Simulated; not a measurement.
Results of a calculation; reference values are marked as such.
Species: Bh2+. Configuration: [Rn] 5f13 6d5 7s1 (not the ground configuration).

Level of theory: Dirac Kohn-Sham, PBE, spin-unpolarised, spherical densities, finite nucleus; open shells are shared between the two j in proportion to 2j + 1; Fermi nuclear charge, rms radius 5.97 fm (estimated from 0.836 A^(1/3) + 0.57 fm) (a radial shooting solver on a logarithmic mesh with Libxc functionals).

Energy parts (eV):
| part | energy |
|---|---|
| total | -1137173.66 |
| kinetic | 1547268.08 |
| electron-nucleus | -3076407.00 |
| Hartree | 409369.92 |
| exchange-correlation | -17404.66 |

Orbitals (lengths in bohr, moments of r in powers of bohr):
orbital,occ.,eigenvalue (eV),<r^4>,small-component weight
1s1/2,2,-169273.1,8.338e-08,1.83e-01
2s1/2,2,-33659.58,0.00001033,4.47e-02
2p1/2,2,-32719.30,5.528e-06,4.52e-02
2p3/2,4,-24329.02,0.00001446,3.52e-02
3s1/2,2,-8913.818,0.0003693,1.56e-02
3p1/2,2,-8461.649,0.0003015,1.57e-02
3p3/2,4,-6454.573,0.0006033,1.27e-02
3d3/2,4,-5745.525,0.0003669,1.26e-02
3d5/2,6,-5383.248,0.0004401,1.20e-02
4s1/2,2,-2491.734,0.007019,6.01e-03
4p1/2,2,-2274.431,0.006840,5.92e-03
4p3/2,4,-1713.327,0.01249,4.79e-03
4d3/2,4,-1373.457,0.01207,4.56e-03
4d5/2,6,-1278.572,0.01403,4.32e-03
4f5/2,6,-831.3946,0.01202,3.97e-03
4f7/2,8,-804.0388,0.01290,3.87e-03
5s1/2,2,-630.1718,0.1064,2.20e-03
5p1/2,2,-535.9144,0.1185,2.09e-03
5p3/2,4,-381.3997,0.2173,1.64e-03
5d3/2,4,-243.6640,0.3041,1.41e-03
5d5/2,6,-221.1760,0.3584,1.32e-03
5f5/2,5.57143,-62.7474,1.033,8.79e-04
5f7/2,7.42857,-58.5280,1.152,8.42e-04
6s1/2,2,-119.8207,2.101,6.04e-04
6p1/2,2,-88.1882,2.978,5.15e-04
6p3/2,4,-59.1987,6.507,3.52e-04
6d3/2,2,-24.3308,24.78,1.88e-04
6d5/2,3,-22.1266,31.67,1.66e-04
7s1/2,1,-23.4178,74.36,1.03e-04

The highest occupied level is 6d5/2 at -22.127 eV. The electron density at the nucleus is 2.244e+07 e/bohr^3. The density falls to 0.001 e/bohr^3 at r = 4.02 bohr.

Timing: the calculation behind this took 0.22 s of wall time on one thread (processor not recorded).
